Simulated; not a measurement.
Results of a calculation; reference values are marked as such.
Problem. The lawrencium ion Lr2+ is in [Rn] 5f14 6d1. Level of theory: non-relativistic Kohn-Sham, PBE, spin-polarised, spherical densities, point nucleus (a radial shooting solver on a logarithmic mesh with Libxc functionals). Open shells are filled with parallel spins first. One electron is removed from 6s, 6p, 5f, 6d in turn, with full relaxation. Which removal costs least, and what does each cost?

Solution. 6d 20.307 eV; 5f 44.200 eV; 6p 45.694 eV; 6s 64.086 eV. The 6d electron leaves first.

Cost: 5 timed runs behind this took 0.21 to 0.23 s of wall time each (median 0.22 s), on one thread (processor not recorded).
